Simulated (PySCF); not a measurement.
ClCu, charge +1, doublet, geometry from GFN2-xTB (such geometries of metal compounds can be far from the true shape) (the multiplicity is a formal guess).

Input for PySCF:
```python
from pyscf import gto, scf, dft

mol = gto.Mole()
mol.atom = '''
    Cu   -0.000000   -0.000000   -0.800048
    Cl    0.000000    0.000000    1.364787
'''
mol.basis = '6-31g*'
mol.charge = 1
mol.spin = 1
mol.verbose = 4
mol.build()

mf = dft.UKS(mol)
mf.xc = 'wb97x_v'
mf = mf.density_fit(auxbasis='def2-universal-jkfit')
mf.kernel()
```

Question: What does this run give for the number of basis functions, nuclear repulsion energy, total energy, Mulliken (on the basis functions themselves) charges in atom order, <S^2>, HOMO energy?

Answer: 
```yaml
number_of_basis_functions: 52
nuclear_repulsion_energy: 120.5100 Eh
total_energy: -2099.8138 Eh
Mulliken (on the basis functions themselves) charges in atom order: Cu1 1.05, Cl2 -0.05
"<S^2>": 0.754
HOMO energy: -17.09 eV
```

These values belong to the state on which the SCF converged, which isn't shown to be the lowest.
